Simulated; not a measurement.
C4H8F2O, SMILES `COCC(F)CF`. Charge 0, multiplicity 1. All single points use the PBE0-D4/def2-TZVP geometry. It is one conformer, not always the lowest.

```xyz
15

C     1.243   -1.260   -1.051
O    -0.099   -0.832   -1.083
C    -0.277    0.543   -0.888
C    -0.260    0.981    0.562
F     1.044    1.002    1.042
C    -1.089    0.086    1.442
F    -1.249    0.657    2.686
H     1.686   -1.165   -0.055
H     1.248   -2.308   -1.349
H     1.854   -0.685   -1.759
H     0.479    1.123   -1.436
H    -1.258    0.793   -1.304
H    -0.638    2.008    0.630
H    -0.606   -0.885    1.566
H    -2.079   -0.059    0.998
```

(1) What is the dipole moment at PBE/def2-TZVPP? (Estimate.)

(2) And with r2SCAN, B3LYP, ωB97M-V? (Estimate.)

(3) Give the Mulliken charges with PBE, B3LYP, ωB97M-V in def2-TZVPP. (Best estimate.)

## Answers

(1) The program gave: 2.03 D, with components (-0.25, -0.13, -2.01) D in this frame, pointing from negative to positive charge.

(2) The program gave: r2SCAN 2.12 D, B3LYP 2.17 D, ωB97M-V 2.16 D.

(3) The program gave:
| atom | PBE | B3LYP | ωB97M-V |
| --- | --- | --- | --- |
| C1 | -0.14 | -0.12 | -0.18 |
| O2 | -0.27 | -0.34 | -0.32 |
| C3 | 0.00 | 0.02 | -0.07 |
| C4 | 0.14 | 0.17 | 0.11 |
| F5 | -0.21 | -0.25 | -0.23 |
| C6 | 0.05 | 0.09 | 0.05 |
| F7 | -0.20 | -0.24 | -0.23 |
| H8 | 0.09 | 0.10 | 0.12 |
| H9 | 0.11 | 0.12 | 0.13 |
| H10 | 0.08 | 0.08 | 0.10 |
| H11 | 0.06 | 0.07 | 0.11 |
| H12 | 0.08 | 0.09 | 0.12 |
| H13 | 0.06 | 0.07 | 0.09 |
| H14 | 0.08 | 0.09 | 0.10 |
| H15 | 0.06 | 0.07 | 0.09 |

B3LYP here is the variant with VWN-RPA as its local correlation; programs differ in this.

Wall times of runs on this molecule (15 atoms): PBE0-D4/def2-TZVPP single point, 12 s; B97M-V/def2-TZVPP single point, 29 s; wB97M-V/def2-TZVPP single point, 39 s; PBE0-D4/def2-TZVP relaxation, 94 s; PBE0-D4/def2-TZVP vibrational analysis, 14 min. They ran on 4 threads of AMD EPYC 7571. The hosts were shared with other jobs. The program was a development build.
